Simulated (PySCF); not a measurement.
**cyclo-(Me2GeO)2: computed shieldings and shifts**

cyclo-(Me2GeO)2, C4H12Ge2O2.

Cartesian coordinates in Å; atom numbers follow the order of the lines, from 1:
```xyz
20

Ge   -0.5562   -0.7700    0.9030
C    -1.1033   -2.5924    0.5380
C    -0.8917   -0.1783    2.7170
O     1.1310   -0.4175    0.3414
Ge    0.5426    0.7673   -0.8972
C     0.8845    0.1870   -2.7140
C     1.0835    2.5892   -0.5196
O    -1.1448    0.4083   -0.3423
H    -0.8998   -2.8379   -0.5131
H    -0.5501   -3.2901    1.1839
H    -2.1793   -2.7123    0.7331
H    -0.3037   -0.7805    3.4254
H    -0.6117    0.8783    2.8255
H    -1.9582   -0.2922    2.9617
H     0.2952    0.7878   -3.4224
H     0.6089   -0.8706   -2.8242
H     1.9512    0.3060   -2.9551
H     0.4902    3.2917   -1.1235
H     2.1473    2.7285   -0.7628
H     0.9268    2.8118    0.5446
```

GIAO calculations in PySCF 2.14.0 with density-fitted response routines on the PBE0-D3(BJ)/def2-SVP structure: isolated species, non-relativistic, equivalent atoms averaged; basis pcSseg-1 (pcSseg-2 on Ge).

Task: Give the isotropic shieldings (ppm) with B3LYP, PBE, PBE0.

Result: 
| atoms | environment | B3LYP | PBE | PBE0 |
| --- | --- | --- | --- | --- |
| Ge1/Ge5 | germanium bonded to 2 C, 2 O | 1115 | 1078 | 1157 |
| O4/O8 | oxygen bonded to 2 Ge | 185.7 | 170.3 | 195.4 |
| C2/C3/C6/C7 | carbon bonded to Ge, 3 H | 173.8 | 173.7 | 179.7 |
| H9/H10/H11/H12/H13/H14/H15/H16/H17/H18/H19/H20 | hydrogen on a carbon bonded to Ge | 30.74 | 30.53 | 30.63 |
| HOMO–LUMO gap (eV) | – | 7.41 | 5.59 | 7.89 |

Task: And the chemical shifts, against references computed in the same way?

Result: 
| atoms | nucleus, reference | B3LYP | PBE | PBE0 |
| --- | --- | --- | --- | --- |
| O4/O8 | $^{17}$O, H2O | 148.3 | 164.3 | 139.2 |
| C2/C3/C6/C7 | $^{13}$C, TMS | 5.4 | 6.3 | 4.7 |
| H9/H10/H11/H12/H13/H14/H15/H16/H17/H18/H19/H20 | $^{1}$H, TMS | 0.65 | 0.67 | 0.64 |

Task: Which part of the shielding of Ge1/Ge5 depends on the functional?

Result: Diamagnetic: B3LYP 2765, PBE 2766, PBE0 2766 ppm; paramagnetic: B3LYP -1650, PBE -1688, PBE0 -1608 ppm. The diamagnetic part, set mainly by inner electrons, hardly moves; the paramagnetic part goes with low-lying magnetically allowed excitations and carries the spread.

Task: What couplings does PBE/pcJ-1 (pcSseg-1 on Ge) (without the spin–dipole term) give?

Result: $^{1}J$(C2,H9) = 125.1, $^{2}J$(H9,H10) = -11.7, $^{2}J$(C2,C3) = 11.1 Hz (averaged over equivalent pairs; isotopes $^{13}$C, $^{1}$H).

Relativistic effects, spin–orbit coupling among them, are left out; they matter for Ge and for the light atoms bonded to it. Experimental scales use liquid or dissolved standards, which lie at an offset from isolated H2O (liquid H2O: subtract about 36 ppm).

Wall-clock times with 20 atoms in the input: B3LYP/pcSseg-1 Ge:pcSseg-2 NMR shielding, 41 s; PBE/pcSseg-1 Ge:pcSseg-2 NMR shielding, 48 s; PBE/pcJ-1 Ge:pcSseg-1 indirect spin-spin coupling, 52 s; PBE0/pcSseg-1 Ge:pcSseg-2 NMR shielding, 56 s. They ran on 2 threads of Intel Xeon Platinum 8581C. Each time covers all that its run computed. The hosts were shared with other jobs.
